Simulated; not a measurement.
A search over several starts for the lowest SCF solution of C3H4Mg⁺, that is MgMe(CCH) with one electron fewer at the given spin, in a small basis.

```yaml
crystal:
  periodic: [false, false, false]
  atoms:
    - {symbol: Mg, position_ang: [0.004061, -0.000251, 0.008996]}
    - {symbol: C, position_ang: [-0.002976, -0.018386, 2.093452]}
    - {symbol: H, position_ang: [-0.843532, 0.564430, 2.501619]}
    - {symbol: H, position_ang: [0.922481, 0.410836, 2.508194]}
    - {symbol: H, position_ang: [-0.093524, -1.041713, 2.490205]}
    - {symbol: C, position_ang: [0.005519, 0.016296, -2.025500]}
    - {symbol: C, position_ang: [0.004504, 0.029017, -3.251635]}
    - {symbol: H, position_ang: [0.003465, 0.039772, -4.325322]}
basis:
  gaussian: {orbitals: def2-SVP}
total_charge: 1
magnetization: {spin_polarized: true, initial_magnetization: 1}
hamiltonian: {xc: pbe0, dispersion: d4}
output: {orbitals: {seedname: orbitals}}
```

```sh
$ dft run in.yaml --threads 4 --pin off --events-out ev --progress --plain --max-ram 3916MiB
```

Shortened log:

```
Functional definition: PBE0
792 factors; integrals over basis functions are off by at most 1.3e-3 eV
mean field evaluation 1: about -8586.4053 eV, gradient 4.3e1 eV
mean field evaluation 2: about -8538.7785 eV, gradient 8.5e1 eV
mean field evaluation 4: about -8593.0343 eV, gradient 2.5e1 eV
mean field evaluation 8: about -8596.5345 eV, gradient 1.2e1 eV
mean field evaluation 16: about -8598.1225 eV, gradient 1.3e-2 eV
mean field evaluation 32: about -8598.1226 eV, gradient 5.9e-5 eV
mean field evaluation 64: about -8598.1225 eV, gradient 6.5e-3 eV
mean field evaluation 96: about -8598.1225 eV, gradient 1.4e-2 eV
mean field evaluation 128: about -8598.1225 eV, gradient 4.7e-4 eV
mean field -8598.12255950 eV, -315.9751760450 hartree, gradient 1.9e-6 eV, S^2 0.761899; 5 other end points of the search recorded, 0 dependent functions left out
reference -8598.12259182 eV, -315.9751772326 hartree; 17, 16 occupied and 63, 64 virtual orbitals, 792 factors
Total energy: -8598.19499571 eV, -315.9778380264 hartree
```

Run time 24 s (4 threads of Arm Neoverse V1 on a shared host).
